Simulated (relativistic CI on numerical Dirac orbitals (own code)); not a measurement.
## Lr⁷⁴⁺: computed level list

Calculated at this level of theory: Dirac-Coulomb-Breit CI, KLI orbitals optimised for each configuration, model QED (radiative potential, 1s self-energy scaled to tabulated hydrogen-like ionisation energies), unscaled Slater integrals (own radial code, finite nucleus).

Configuration list (outside the closed core [Ar]): 3d10 4s, 3d10 4p, 3d10 4d, 3d10 4f, 3d10 5s, 3d10 5p, 3d10 5d, 3d10 5f, 3d10 5g, 3d9 4s2, 3d9 4p2, 3d8 4s 4p2, 3d10 6s, 3d9 4p 4d, 3d10 6p, 3d9 4s 4p. Levels of other configurations are missing.

The lowest level is 3d10 4s 2S_1/2, with 100 % of that term; Hund's rules for 3d10 4s give 2S with J = 1/2, in agreement.

| No. | Configuration | Term | J | E (10³ cm⁻¹) | % | Next component (%) | Landé g |
| --- | --- | --- | --- | --- | --- | --- | --- |
| 1 | 3d10 4s | 2S | 1/2 | 0.0 | 100 |  | 1.984 |
| 2 | 3d10 4p | 2P° | 1/2 | 1456.8 | 100 |  | 0.648 |
| 3 | 3d10 4p | 2P° | 3/2 | 6318.1 | 100 |  | 1.321 |
| 4 | 3d10 4d | 2D | 3/2 | 8349.8 | 100 |  | 0.787 |
| 5 | 3d10 4d | 2D | 5/2 | 9289.2 | 100 |  | 1.189 |
| 6 | 3d10 4f | 2F° | 5/2 | 11377.4 | 100 |  | 0.846 |
| 7 | 3d10 4f | 2F° | 7/2 | 11672.3 | 100 |  | 1.133 |
| 8 | 3d10 5s | 2S | 1/2 | 20505.5 | 100 |  | 1.991 |
| 9 | 3d10 5p | 2P° | 1/2 | 21219.3 | 100 |  | 0.655 |
| 10 | 3d10 5p | 2P° | 3/2 | 23541.1 | 100 |  | 1.326 |
| 11 | 3d10 5d | 2D | 3/2 | 24526.7 | 100 |  | 0.792 |
| 12 | 3d10 5d | 2D | 5/2 | 24990.5 | 100 |  | 1.193 |
| 13 | 3d10 5f | 2F° | 5/2 | 25929.8 | 100 |  | 0.850 |
| 14 | 3d10 5f | 2F° | 7/2 | 26092.8 | 100 |  | 1.137 |
| 15 | 3d10 5g | 2G | 7/2 | 26613.8 | 100 |  | 0.882 |
| 16 | 3d10 5g | 2G | 9/2 | 26688.5 | 100 |  | 1.105 |
| 17 | 3d9 4s2 | 2D | 5/2 | 27325.2 | 100 |  | 1.176 |
| 18 | 3d9 4s 4p | 4D° | 5/2 | 28598.7 | 29 | 28 4P° | 1.248 |
| 19 | 3d9 4s 4p | 2F° | 7/2 | 28704.6 | 42 | 35 4F° | 1.219 |
| 20 | 3d9 4s 4p | 2F° | 5/2 | 28714.7 | 38 | 27 2D° | 1.125 |
| 21 | 3d9 4s 4p | 2P° | 3/2 | 28726.2 | 38 | 31 2D° | 1.121 |
| 22 | 3d9 4s2 | 2D | 3/2 | 29908.1 | 100 |  | 0.774 |
| 23 | 3d9 4p2(1S) | 2D | 5/2 | 30239.4 | 37 | 18 4D | 1.177 |
| 24 | 3d10 6s | 2S | 1/2 | 30811.9 | 100 |  | 1.995 |
| 25 | 3d9 4s 4p | 4F° | 3/2 | 31184.5 | 64 | 17 2D° | 0.613 |
| 26 | 3d10 6p | 2P° | 1/2 | 31209.3 | 100 |  | 0.658 |
| 27 | 3d9 4s 4p | 2F° | 5/2 | 31289.4 | 40 | 34 4F° | 0.994 |
| 28 | 3d9 4s 4p | 2P° | 3/2 | 31318.3 | 29 | 27 2D° | 1.083 |
| 29 | 3d9 4s 4p | 4D° | 1/2 | 31330.3 | 52 | 42 2P° | 0.410 |
| 30 | 3d10 6p | 2P° | 3/2 | 32497.6 | 100 |  | 1.329 |
| 31 | 3d9 4p2(1S) | 2D | 3/2 | 32838.6 | 43 | 32 4F | 0.773 |
| 32 | 3d9 4s 4p | 4F° | 9/2 | 33470.2 | 100 |  | 1.314 |
| 33 | 3d9 4s 4p | 2D° | 5/2 | 33525.8 | 42 | 32 4P° | 1.308 |
| 34 | 3d9 4s 4p | 2D° | 3/2 | 33531.0 | 35 | 34 2P° | 1.219 |
| 35 | 3d9 4s 4p | 4D° | 7/2 | 33536.5 | 57 | 31 2F° | 1.299 |
| 36 | 3d9 4s 4p | 2P° | 1/2 | 33546.1 | 80 | 11 4P° | 0.780 |
| 37 | 3d9 4s 4p | 2F° | 7/2 | 33718.7 | 73 | 14 4F° | 1.174 |
| 38 | 3d9 4s 4p | 2P° | 3/2 | 33733.1 | 67 | 19 2D° | 1.194 |
| 39 | 3d9 4s 4p | 2D° | 5/2 | 33757.5 | 65 | 20 2F° | 1.147 |
| 40 | 3d9 4p2(3P) | 4D | 7/2 | 35022.6 | 46 | 41 4F | 1.291 |
| 41 | 3d9 4p2(3P) | 2D | 3/2 | 35059.7 | 32 | 26 4D | 1.137 |
| 42 | 3d9 4p2(3P) | 2F | 5/2 | 35070.4 | 45 | 27 4P | 1.143 |
| 43 | 3d9 4p2(1D) | 2G | 9/2 | 35081.6 | 66 | 34 4F | 1.167 |
| 44 | 3d9 4p2(1D) | 2P | 3/2 | 35114.3 | 51 | 41 2D | 1.094 |
| 45 | 3d9 4p2(1D) | 2D | 5/2 | 35121.2 | 61 | 24 4P | 1.239 |

Energies count from the lowest computed level; ° marks odd parity. Percentages are summed over parent terms; the parents shown are those of the largest component, closed shells are left out there.

The mean weight of the leading LS term, summed over parents, in these 45 levels is 74 %, and that of the leading jj configuration (from the same eigenvectors) 100 %, so jj coupling describes them better and the LS labels are nominal.

At this charge energies of transitions that change n are usually good to better than 1 %, and those within a shell (Δn = 0) to a few per cent.

LS names give the leading component of a level, which can be under half, so a name can repeat, a term be missing and a line seem to break the LS rules.

Timing: the run behind this took 1.3 s of wall time on one thread (processor not recorded).
